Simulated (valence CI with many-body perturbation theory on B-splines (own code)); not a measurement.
# Bh XCIV: electric-dipole lines

Level of theory: valence CI with perturbative core correlation (CI+MBPT): four valence electrons over a frozen Dirac-Fock core [Ne], a basis of 11 s, 11 p, 10 d, 8 f, 5 g, 2 h functions for each j, with the one-electron correlation potential Σ1, the two-electron term Σ2, the three-electron term Σ3, Breit, model QED; selected CI, second order for the rest, scaled by the run's own slope (own B-spline code, finite nucleus).

No measured spectrum was set against this ion. As an estimate, large intervals hold to a few tenths of a per cent, small ones and those within an open d or f shell to about a per cent. Among the levels kept, up to 690 cm⁻¹ of a level comes from second order outside the variational space, and about a tenth of that is noise between levels of different J, which matters for small intervals.

Lines 151 to 200 of 518 in falling wavelength, among levels below 8330.8 eV, chosen from the strongest by gf and those to the six lowest levels. Wavelengths and rates use the calculated energies. Electric multipoles are in the length gauge, E1 and E2 with the static RPA response of the core. Weak lines are less certain than strong ones. Lines between different terms over intervals too small for the method are left out, as are lines whose strength nearly cancels. The highest levels of a list are the least certain.

Levels are named by their leading jj configuration (3d3/2^4 stands for four electrons in 3d with j = 3/2), which in mixed levels can hold well under half, so a name can repeat and another be missing. Letters in brackets count levels of one name in rising energy.

| λ vac (nm) | Upper | Lower | A (s⁻¹) | S (a.u.) |
| --- | --- | --- | --- | --- |
| 1.464 | (3s^2 3d5/2^2) J=4 | (3s^2 3p3/2 3d5/2) J=4 | 1.32e+12 | 1.84e-02 |
| 1.463 | (3s 3p1/2 3d5/2^2) J=5 | (3s 3p1/2 3p3/2 3d5/2) J=5 | 1.19e+12 | 2.02e-02 |
| 1.462 | (3s 3p3/2^2 3d5/2) J=3 [c] | (3s 3p3/2^3) J=2 | 3.22e+12 | 3.48e-02 |
| 1.455 | (3s 3p3/2^2 3d5/2) J=2 [b] | (3s 3p3/2^3) J=2 | 6.48e+11 | 4.92e-03 |
| 1.455 | (3p1/2^2 3d5/2^2) J=4 | (3s 3p1/2 3d3/2 3d5/2) J=4 [a] | 4.97e+11 | 6.79e-03 |
| 1.454 | (3s 3p1/2 3d3/2 3d5/2) J=4 [d] | (3s 3p1/2 3p3/2 3d3/2) J=3 [b] | 8.34e+11 | 1.14e-02 |
| 1.453 | (3s 3p1/2 3d5/2^2) J=1 [a] | (3s 3p1/2 3p3/2 3d5/2) J=1 [a] | 1.28e+12 | 5.80e-03 |
| 1.453 | (3p1/2^2 3d3/2 3d5/2) J=3 | (3s 3p1/2 3d3/2^2) J=2 [a] | 5.32e+11 | 5.64e-03 |
| 1.453 | (3s 3p1/2^2 3d5/2) J=2 | (3s 3p1/2^2 3p3/2) J=2 | 3.10e+11 | 2.35e-03 |
| 1.449 | (3s 3p1/2 3d5/2^2) J=4 [a] | (3s 3p1/2 3p3/2 3d5/2) J=4 [a] | 1.28e+12 | 1.73e-02 |
| 0.6271 | (3s^2 3p3/2^2) J=2 | (3s^2 3p1/2 3d3/2) J=2 | 1.18e+10 | 7.16e-06 |
| 0.6258 | (3s^2 3p3/2^2) J=2 | (3s 3p1/2^2 3p3/2) J=1 | 9.84e+10 | 5.95e-05 |
| 0.6157 | (3s^2 3p3/2^2) J=0 | (3s 3p1/2^2 3p3/2) J=1 | 9.00e+10 | 1.04e-05 |
| 0.6157 | (3s^2 3p3/2^2) J=2 | (3s 3p1/2^2 3p3/2) J=2 | 3.26e+10 | 1.88e-05 |
| 0.4882 | (3s 3p3/2 3d3/2^2) J=3 [a] | (3s 3p1/2 3p3/2 3d3/2) J=2 [f] | 5.81e+12 | 2.33e-03 |
| 0.4853 | (3s 3p3/2^2 3d5/2) J=4 [a] | (3s^2 3p3/2 3d5/2) J=3 | 1.26e+13 | 6.40e-03 |
| 0.4842 | (3p1/2 3p3/2 3d3/2^2) J=3 | (3s 3p1/2 3d3/2^2) J=2 [b] | 5.15e+12 | 2.02e-03 |
| 0.4819 | (3s 3p3/2^2 3d3/2) J=3 [a] | (3s^2 3p3/2 3d3/2) J=2 | 1.73e+13 | 6.68e-03 |
| 0.4817 | (3s 3p3/2^2 3d5/2) J=0 | (3s^2 3p3/2 3d5/2) J=1 | 2.75e+13 | 1.52e-03 |
| 0.4807 | (3s 3p1/2 3p3/2 3d3/2) J=2 [a] | (3s^2 3p1/2 3d3/2) J=2 | 1.68e+12 | 4.62e-04 |
| 0.4800 | (3s 3p1/2 3p3/2 3d3/2) J=2 [a] | (3s 3p1/2^2 3p3/2) J=1 | 1.16e+12 | 3.15e-04 |
| 0.4800 | (3s 3p1/2 3p3/2^2) J=2 [a] | (3s^2 3p1/2 3p3/2) J=2 | 2.39e+11 | 6.52e-05 |
| 0.4797 | (3s 3p3/2 3d3/2^2) J=2 [a] | (3s 3p1/2 3p3/2 3d3/2) J=1 [d] | 1.65e+13 | 4.50e-03 |
| 0.4793 | (3s 3p1/2 3p3/2 3d5/2) J=2 [a] | (3s^2 3p1/2 3d5/2) J=2 | 9.35e+12 | 2.54e-03 |
| 0.4788 | (3s 3p1/2 3p3/2 3d3/2) J=1 [a] | (3s^2 3p1/2 3d3/2) J=2 | 9.30e+11 | 1.51e-04 |
| 0.4786 | (3s 3p1/2 3p3/2 3d3/2) J=0 | (3s 3p1/2^2 3p3/2) J=1 | 5.31e+11 | 2.87e-05 |
| 0.4786 | (3s 3p3/2^2 3d3/2) J=2 [b] | (3s^2 3p3/2 3d3/2) J=1 | 1.57e+13 | 4.24e-03 |
| 0.4777 | (3s 3p3/2^2 3d5/2) J=5 | (3s^2 3p3/2 3d5/2) J=4 | 2.55e+13 | 1.51e-02 |
| 0.4776 | (3s 3p1/2 3p3/2^2) J=2 [a] | (3s^2 3p1/2 3p3/2) J=1 | 1.69e+13 | 4.55e-03 |
| 0.4772 | (3s 3p1/2 3p3/2 3d3/2) J=2 [d] | (3s^2 3p1/2 3d3/2) J=1 | 1.04e+13 | 2.78e-03 |
| 0.4770 | (3s 3p1/2 3p3/2 3d3/2) J=3 [a] | (3s^2 3p1/2 3d3/2) J=2 | 1.11e+12 | 4.17e-04 |
| 0.4766 | (3s 3p3/2^2 3d5/2) J=4 [a] | (3s^2 3p3/2 3d5/2) J=4 | 1.77e+13 | 8.52e-03 |
| 0.4765 | (3s 3p3/2 3d3/2^2) J=3 [a] | (3s 3p1/2 3p3/2 3d3/2) J=2 [e] | 2.96e+13 | 1.11e-02 |
| 0.4763 | (3p1/2 3p3/2^2 3d3/2) J=1 [a] | (3s 3p1/2 3p3/2 3d3/2) J=1 [b] | 2.74e+13 | 4.39e-03 |
| 0.4761 | (3p1/2 3p3/2^2 3d3/2) J=3 | (3s 3p1/2 3p3/2 3d3/2) J=2 [d] | 5.75e+12 | 2.14e-03 |
| 0.4759 | (3s 3p3/2^2 3d3/2) J=4 | (3s^2 3p3/2 3d3/2) J=3 | 4.51e+13 | 2.16e-02 |
| 0.4759 | (3p1/2 3p3/2^2 3d3/2) J=0 | (3s 3p1/2 3p3/2 3d3/2) J=1 [c] | 6.74e+13 | 3.59e-03 |
| 0.4748 | (3s 3p3/2^2 3d3/2) J=1 [a] | (3s 3p1/2 3p3/2^2) J=1 [b] | 2.72e+13 | 4.31e-03 |
| 0.4745 | (3s 3p1/2 3p3/2 3d5/2) J=3 [b] | (3s^2 3p1/2 3d5/2) J=3 | 8.66e+12 | 3.20e-03 |
| 0.4741 | (3s 3p1/2 3p3/2^2) J=3 | (3s^2 3p1/2 3p3/2) J=2 | 1.17e+13 | 4.29e-03 |
| 0.4741 | (3p1/2 3p3/2^2 3d3/2) J=3 | (3s 3p1/2 3p3/2 3d3/2) J=3 [c] | 5.22e+12 | 1.92e-03 |
| 0.4740 | (3p1/2 3p3/2^2 3d3/2) J=4 | (3s 3p1/2 3p3/2 3d3/2) J=3 [c] | 1.12e+13 | 5.32e-03 |
| 0.4740 | (3s 3p1/2 3p3/2 3d3/2) J=2 [a] | (3s 3p1/2^2 3p3/2) J=2 | 6.98e+10 | 1.84e-05 |
| 0.4731 | (3p1/2 3p3/2^2 3d3/2) J=2 [a] | (3s 3p1/2 3p3/2 3d3/2) J=2 [c] | 2.12e+13 | 5.54e-03 |
| 0.4731 | (3s 3p1/2 3p3/2 3d5/2) J=4 [b] | (3s^2 3p1/2 3d5/2) J=3 | 5.95e+12 | 2.80e-03 |
| 0.4729 | (3p1/2 3p3/2 3d3/2^2) J=3 | (3p1/2^2 3p3/2 3d3/2) J=3 | 5.57e+12 | 2.03e-03 |
| 0.4726 | (3p1/2 3p3/2^2 3d3/2) J=1 [b] | (3s^2 3d3/2^2) J=0 [a] | 3.54e+13 | 5.53e-03 |
| 0.4724 | (3p1/2 3p3/2 3d3/2^2) J=2 | (3p1/2^2 3p3/2 3d3/2) J=1 | 5.38e+12 | 1.40e-03 |
| 0.4723 | (3p1/2 3p3/2 3d3/2^2) J=4 | (3p1/2^2 3p3/2 3d3/2) J=3 | 6.89e+13 | 3.22e-02 |
| 0.4722 | (3s 3p3/2^2 3d3/2) J=1 [b] | (3s^2 3p3/2 3d3/2) J=2 | 3.40e+13 | 5.30e-03 |

The run behind this needed 97 s of wall time on one thread of Arm Neoverse V2. The host was shared with other jobs.
